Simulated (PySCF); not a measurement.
iodine monochloride (ClI), singlet, at a GFN2-xTB geometry (core potentials on I); PySCF with PBE/def2-SVP.

A correct input:

PySCF was given this input:
```python
from pyscf import gto, scf, dft

mol = gto.Mole()
mol.atom = '''
    Cl   -0.000000   -0.000000   -1.746255
    I     0.000000    0.000000    0.560119
'''
mol.basis = 'def2-svp'
mol.ecp = {'I': 'def2-svp'}
mol.charge = 0
mol.spin = 0
mol.verbose = 4
mol.build()

mf = dft.RKS(mol)
mf.xc = 'pbe'
mf.kernel()
mf.analyze()
```

It converges to -757.54159 Eh.

Edit:
```diff
 mol.spin = 0
+mol.max_memory = 4
 mol.build()
```

Q: What happens when this is run?

A: max_memory was typed in GB, but PySCF reads MB. The program accepts it and gives the same energy as the correct input, -757.54159 Eh, so here the slip does no harm.

Edit:
```diff
 mol.atom = '''
-    Cl   -0.000000   -0.000000   -1.746255
-    I     0.000000    0.000000    0.560119
+Cl   -0.00000000   -0.00000000   -1.74625450
+I     0,00000000    0.00000000    0.56011937
 '''
```

Q: Predict the outcome of the edited job.

A: A coordinate of atom 2 has a decimal comma. The run ends without an error, but with the wrong result: -757.25607 Eh against -757.54159 Eh for the correct input (179.2 kcal/mol). Signs: nuclear repulsion 128.79 Eh in place of 97.51 Eh.

Edit:
```diff
 mol.atom = '''
-    Cl   -0.000000   -0.000000   -1.746255
-    I     0.000000    0.000000    0.560119
+Cl   -0.00000000   -0.00000000   -1.74625450
+Ix     0.00000000    0.00000000    0.56011937
 '''
```

Q: Predict the outcome of the edited job.

A: The element symbol of atom 2 was typed as Ix. The program stops before any SCF cycle: `RuntimeError: Unsupported atom symbol IX`.

Edit:
```diff
 mf.xc = 'pbe'
-mf.kernel()
-mf.analyze()
+mf.kernel
+print('E =', mf.e_tot)
```

Q: What happens when this is run?

A: mf.kernel was named but not called. No SCF is run; the script ends without an error and prints an energy of 0.
